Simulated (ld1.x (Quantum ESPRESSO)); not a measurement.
# Transferability test, PAW potential for Pt (Z = 78)

platinum, PAW, made with ld1.x (Quantum ESPRESSO) 7.5 (LDA (PZ), fully relativistic). Core [Kr] 4d10 4f14, reference 5s2 5p6 5d9.5 6s0.5 6p0. Waves: 5s (bound): rcut 1.25, rcutus 1.35 bohr; 6s (bound): rcut 1.25, rcutus 1.35 bohr; 5p (bound): rcut 1.75, rcutus 2.25 bohr; 6p (bound, empty): rcut 1.75, rcutus 2.25 bohr; 5d (bound): rcut 1.10, rcutus 1.35 bohr; 5d channel at 4.35 Ry: rcut 1.10, rcutus 1.35 bohr. Local part: all-electron potential smoothed inside 2.10 bohr (lloc = -1). Core correction: Bessel-smoothed model core inside 1.40 bohr. Augmentation charge: PSQ, inside the norm-conserving radii.

Open shells are filled in proportion to 2j + 1 (rel_dist='average').

Energies are relative to the spin-unpolarised reference configuration 5s2 5p6 5d9.5 6s0.5 6p0; without spin polarisation the order of configurations can differ from experiment. Not all tests gave a result: test run stopped at test 5 of 7 (negative rho), 1 before it not solved. Left out of the table: 5s2 5p6 5d7 6s0 6p0 (solver errors, printed error -2400 eV).

```
valence configuration  charge  ΔE all-electron (eV)  error AE − PS (meV)
  5s2 5p6 5d9 6s1 6p0       0                 0.097                 -0.1
  5s2 5p6 5d9 6s0 6p0      +1                 9.656                  0.0
  5s2 5p6 5d8 6s0 6p0      +2                29.931                  0.0
```

Levels in the configuration 5s2 5p6 5d8 6s0 6p0:

```tsv
level	all-electron (eV)	pseudo (eV)
5s j=1/2	-122.922	-122.943
5p j=1/2	-88.198	-88.218
5p j=3/2	-72.994	-73.007
5d j=3/2	-27.085	-27.087
5d j=5/2	-25.569	-25.571
```

The ghost test of this file was not conclusive.

Run time: the calculation behind this took 4.2 s on one thread (processor not recorded).
